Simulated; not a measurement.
Pulling on the Se2–H6 bond in H4SeSi (SMILES [SiH3][SeH]) (multiplicity 1 held, fragments rigid). Energies count from the point at 1.472 Å.
Geometry at that point (charge 0, multiplicity 1):
```xyz
6

Si    -1.411    -0.560     0.051
Se     0.706     0.323    -0.028
H     -1.634    -1.318     1.301
H     -2.308     0.614     0.002
H     -1.670    -1.446    -1.105
H      1.355    -0.997     0.033
```

Restricted levels (R-, RO-) in cc, def2 and unpolarised 6-31G sets keep to the state of the molecule at rest. U- levels take the lowest unrestricted solution at each point, which mixes spins at long bonds. Active spaces are followed from a long bond inwards. Levels need not reach the same state.

Cores are frozen in the correlated methods. Filled d and f shells under p-block atoms count as core.

Programs: an electronic-structure code (Gaussian basis) for Hartree–Fock, density functionals and correlated methods. Values without a source in brackets are computed.

| level | energy at R = 4.711 Å (eV) |
|---|---|
| R-MP2/def2-SVP | … |
| U-MP2/def2-SVP | 3.368 |
| R-CCSD/def2-SVP | 3.916 |
| U-CCSD/def2-SVP | 3.406 |
| U-CCSD(T)/def2-SVP | 3.436 |
| R-CCSDT/def2-SVP | 3.459 |
| CASSCF(4,3)/def2-SVP | … |
| FIC-NEVPT4(SD) on CASSCF(4,3)/def2-SVP | 3.411 |
| FIC-MRCISD+Q on CASSCF(4,3)/def2-SVP | 3.428 |

At this length R-CCSD ends too high (3.916 eV, against 3.428 eV from FIC-MRCISD+Q), which is a failure of CCSD on a closed-shell reference for a broken bond and not the bond's true energy.

Some entries are withheld; supply them.


- R-MP2/def2-SVP, energy at R = 4.711 Å (eV): 4.092
- CASSCF(4,3)/def2-SVP, energy at R = 4.711 Å (eV): 3.101

Doubts at one or more of the structures used: a restricted determinant that unrestricted orbitals would lower (R-MP2/def2-SVP, R-CCSD/def2-SVP, R-CCSDT/def2-SVP); a spin-contaminated determinant (U-MP2/def2-SVP, U-CCSD/def2-SVP, U-CCSD(T)/def2-SVP); other coupled-cluster roots lie near (R-CCSD/def2-SVP, R-CCSDT/def2-SVP); active orbitals that take no part (CASSCF(4,3)/def2-SVP, FIC-NEVPT4(SD) on CASSCF(4,3)/def2-SVP, FIC-MRCISD+Q on CASSCF(4,3)/def2-SVP).

The program is a first-principles code.
